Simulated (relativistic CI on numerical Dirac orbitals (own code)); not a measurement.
Computed by Dirac-Coulomb-Breit CI, KLI orbitals optimised for each configuration, model QED (radiative potential, 1s self-energy scaled to tabulated hydrogen-like ionisation energies), unscaled Slater integrals (own radial code, finite nucleus).

Configurations in the expansion (outside the closed core [Ne]): 3s²3p⁶3d⁵, 3s²3p⁵3d⁶, 3s²3p⁴3d⁷, 3s3p⁶3d⁶, 3p⁶3d⁷, 3s3p⁵3d⁷, 3s²3p⁶3d⁴4s, 3s²3p⁶3d⁴4p, 3s²3p⁴3d⁶4s, 3s²3p⁶3d⁴4d, 3s²3p⁴3d⁶4p, 3s²3p⁵3d⁵4s, 3s²3p⁶3d⁴4f, 3s3p⁵3d⁶4s, 3s²3p⁵3d⁵4p, 3s3p⁵3d⁶4p, 3s²3p⁶3d³4s², 3s3p⁶3d⁵4s, 3s²3p⁶3d³4s4p, 3p⁶3d⁶4p. Levels of other configurations are missing.

At this charge energies of transitions that change n are usually good to better than 1 %, and those within a shell (Δn = 0) to a few per cent.

Outline of the computed level scheme of At LXIII. Lowest level of each configuration: 3s²3p⁶3d⁵ ²D5/2 at 0.000 eV; 3s²3p⁵3d⁶ ⁴G°11/2 at 504.520 eV.

Some strong electric-dipole decays among the lowest 45 levels: 3s²3p⁵3d⁶ ²D°5/2 → 3s²3p⁶3d⁵ ²D5/2 (3.2e+12 s⁻¹); 3s²3p⁵3d⁶ ⁴D°7/2 → 3s²3p⁶3d⁵ ²D5/2 (9.9e+11 s⁻¹); 3s²3p⁵3d⁶ ⁴D°7/2 → 3s²3p⁶3d⁵ ²D5/2 (2.4e+11 s⁻¹); 3s²3p⁵3d⁶ ²P°1/2 → 3s²3p⁶3d⁵ ⁴D3/2 (2.3e+10 s⁻¹); 3s²3p⁵3d⁶ ²P°3/2 → 3s²3p⁶3d⁵ ²D5/2 (1.9e+10 s⁻¹); 3s²3p⁵3d⁶ ⁴G°11/2 → 3s²3p⁶3d⁵ ²H11/2 (1.8e+10 s⁻¹); 3s²3p⁵3d⁶ ⁴D°7/2 → 3s²3p⁶3d⁵ ²G9/2 (1.7e+10 s⁻¹); 3s²3p⁵3d⁶ ²D°5/2 → 3s²3p⁶3d⁵ ⁴G7/2 (1.6e+10 s⁻¹).

LS names give the leading component of a level, which can be under half, so a name can repeat, a term be missing and a line seem to break the LS rules.

Time and hardware: the calculation behind this took 22 s of wall time on one thread (processor not recorded).
